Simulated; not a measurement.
Initial-state core-level shifts of the plutonium ion Pu+ when its valence configuration changes from [Rn] 5f6 7s1. All-electron calculation, Dirac Kohn-Sham, PBE, spin-unpolarised, spherical densities, finite nucleus; open shells are shared between the two j in proportion to 2j + 1; Fermi nuclear charge, rms radius 5.8948 fm. Program: a radial shooting solver on a logarithmic mesh with Libxc functionals. Shifts are changes of the shell-averaged eigenvalues in eV (positive: less bound); the change of the density at the nucleus, which sets a Mossbauer isomer shift, is in e/bohr^3, on a base of 7.245e+06.

[
 {"valence": "5f6 7s0.5 7p0.5", "3d": "-0.674", "4s": "-0.676", "4f": "-0.675", "5s": "-0.677", "density at nucleus": "-92.9"},
 {"valence": "5f6 6d1", "3d": "+0.953", "4s": "+0.948", "4f": "+0.948", "5s": "+0.958", "density at nucleus": "-195.4"},
 {"valence": "5f4 6d2 7s0.5 7p0.5", "3d": "-10.616", "4s": "-10.564", "4f": "-10.607", "5s": "-10.395", "density at nucleus": "+141.2"},
 {"valence": "5f6 6d0.5 7s0.5", "3d": "+0.499", "4s": "+0.496", "4f": "+0.496", "5s": "+0.500", "density at nucleus": "-100.7"},
 {"valence": "5f6 7p1", "3d": "-1.336", "4s": "-1.339", "4f": "-1.338", "5s": "-1.342", "density at nucleus": "-189.5"},
 {"valence": "5f5 7s2", "3d": "-6.009", "4s": "-5.982", "4f": "-6.003", "5s": "-5.930", "density at nucleus": "+360.4"},
 {"valence": "5f4 7s2 7p1", "3d": "-14.458", "4s": "-14.371", "4f": "-14.413", "5s": "-14.182", "density at nucleus": "+591.8"},
 {"valence": "5f5.5 6d0.5 7s1", "3d": "-2.250", "4s": "-2.245", "4f": "-2.255", "5s": "-2.225", "density at nucleus": "+55.3"},
 {"valence": "5f5 6d1 7s1", "3d": "-4.672", "4s": "-4.657", "4f": "-4.678", "5s": "-4.603", "density at nucleus": "+116.1"}
]

Run times: 10 timed runs behind this needed 0.2 to 0.24 s of wall time each (median 0.22 s), on one thread (processor not recorded).
